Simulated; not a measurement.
Someone proposes this structure and relaxes it. C3H8N (intended: SMILES [CH2]N(C)C), torsions set: C3-N2-C4-H10 = 120 deg, C4-N2-C3-H7 = 120 deg.

```xyz
12

C     -0.1248     1.4192     0.5623
N      0.0500     0.2663    -0.1808
C      1.2333    -0.5231     0.0306
C     -1.1159    -0.4862    -0.5644
H     -1.1167     1.7499     0.7886
H      0.7151     1.8137     1.0918
H      2.0563    -0.2361    -0.6406
H      1.0046    -1.5728    -0.1367
H      1.5785    -0.3970     1.0577
H     -1.9024    -0.3410     0.1741
H     -1.4707    -0.1284    -1.5333
H     -0.9073    -1.5642    -0.6491
```
Charge 0, spin multiplicity 2.

Problem. Where does a relaxation with PBE0-D3(BJ)/def2-TZVP, unrestricted take it?

Solution. After 10 energy evaluations the energy has fallen by 6.31 kcal/mol and the intended bonds are there. The end point (Cs): minimum. The set torsions now read 172, 68°.

Final geometry:
Bonds (Å): C1–N2 1.374, C1–H5 1.082, C1–H6 1.082, N2–C3 1.439, N2–C4 1.439, C3–H7 1.101, C3–H8 1.092, C3–H9 1.091, C4–H10 1.091, C4–H11 1.101, C4–H12 1.092; angles (°): N2–C1–H5 117.0, N2–C1–H6 117.0, H5–C1–H6 119.3, C1–N2–C3 117.3, C1–N2–C4 117.3, C3–N2–C4 114.8, N2–C3–H7 112.3, N2–C3–H8 109.8, N2–C3–H9 109.6, H7–C3–H8 108.4, H7–C3–H9 108.2, H8–C3–H9 108.4, N2–C4–H10 109.6, N2–C4–H11 112.3, N2–C4–H12 109.8, H10–C4–H11 108.2, H10–C4–H12 108.4, H11–C4–H12 108.4.

At the end point <S²> = 0.75. Bonds are judged by distance (1.2 times the sum of covalent radii, 1.32 for bridging hydrogen, 1.5 where pieces are held stiffly; atoms across a flat four-ring of two O, N, S or halogen bridges, and doubly bridged s-block atoms, are not joined).
